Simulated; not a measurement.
C$_{2}$H$_{8}$BNO$_{2}$ (`COB(N)OC`). Charge 0, multiplicity 1.

| atom | x (Å) | y (Å) | z (Å) |
| --- | --- | --- | --- |
| C1 | 1.188 | 0.053 | -1.650 |
| O2 | 0.089 | -0.186 | -0.811 |
| B3 | 0.117 | 0.192 | 0.509 |
| N4 | 1.222 | 0.833 | 1.110 |
| O5 | -0.980 | -0.064 | 1.286 |
| C6 | -2.107 | -0.702 | 0.733 |
| H7 | 0.946 | -0.326 | -2.644 |
| H8 | 2.087 | -0.464 | -1.294 |
| H9 | 1.407 | 1.124 | -1.735 |
| H10 | 1.204 | 1.093 | 2.078 |
| H11 | 2.071 | 1.065 | 0.631 |
| H12 | -2.537 | -0.119 | -0.087 |
| H13 | -1.858 | -1.696 | 0.350 |
| H14 | -2.850 | -0.803 | 1.524 |

(1) What are the harmonic wavenumbers in cm⁻¹ at PBE0-D4/def2-TZVP (finite differences of forces, unscaled)? (Best estimate.)

(2) Is this a minimum?

(3) Give the ideal-gas thermochemistry at 298.15 K and 1 bar (rigid rotor, harmonic oscillator; point group Cs, symmetry number 1).

(4) And at 400, 500, 600, 800 and 1000 K?

## Answers

(1) Computed: 75, 111, 136, 168, 188, 265, 291, 414, 502, 533, 662, 784, 874, 1116, 1156, 1182, 1184, 1203, 1228, 1392, 1412, 1490, 1491, 1496, 1498, 1504, 1515, 1628, 3013, 3033, 3071, 3097, 3127, 3129, 3660, 3763.

(2) Yes, all 36 modes are real.

(3) Zero-point energy 307.4 kJ/mol; H(298) − E = 331.5 kJ/mol; entropy 365.8 J/(mol·K), of which translation 164.8, rotation 112.3, vibration 88.7; G(298) − E = 222.4 kJ/mol. Modes under 100 cm⁻¹ are hindered rotations or soft bends, so the harmonic entropy is rough.

(4) 
```csv
T (K),H − E (kJ/mol),S (J/mol/K),G − E (kJ/mol)
400,345.1,404.9,183.2
500,360.9,440.0,140.9
600,378.8,472.5,95.3
800,419.8,531.3,-5.3
1000,466.1,582.9,-116.8
```

Wall times of runs on this molecule (14 atoms): PBE0-D4/def2-TZVP relaxation, 76 s; PBE0-D4/def2-TZVP vibrational analysis, 2.2 min. They ran on 8 threads of Arm Neoverse V1. The hosts were shared with other jobs. The program was a development build.
